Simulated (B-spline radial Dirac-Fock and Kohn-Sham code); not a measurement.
ΔSCF core binding energies without Breit or QED terms, calculated with an atomic code on a B-spline grid.

A sound run for astatine as At³⁺ in the configuration [Xe] 4f14 5d10 6s2 6p2: The ground state converged in 10 iterations, with total energy -22907.71400 Ha, virial ratio 1.84857 and highest orbital energy -35.56 eV. ΔSCF binding energies: K (1s) 96318.2 eV, L3 (2p3/2) 14291.3 eV, M5 (3d5/2) 2826.0 eV.

A second run, with one unsound setting: The ground state converged in 11 iterations, with total energy -23267.71481 Ha, virial ratio 1.36316 and highest orbital energy -47.06 eV. ΔSCF binding energies: K (1s) 60543.4 eV, L3 (2p3/2) 17135.9 eV, M5 (3d5/2) 2594.9 eV.

```
iter   energy (Ha)        error
   1   -23120.52102872  1.19e+01
   2   -22899.49393586  4.10e+00
   3   -23239.42178969  1.63e+00
   4   -23265.77695916  4.10e-01
   5   -23267.17168848  2.15e-01
   6   -23267.55105951  1.31e-01
   7   -23267.71459316  5.05e-03
   8   -23267.71480765  4.70e-04
   9   -23267.71481084  8.89e-05
  11   -23267.71481095  5.97e-07
```

Problem. Which fault fits the second run best?
A. speed of light below Z
B. tolerance below the noise
C. box too small
D. spline order too low

Solution. A. The input had c_factor = 0.3772: c_factor makes c so small that Zα exceeds 1, so any numbers that come out have no meaning.
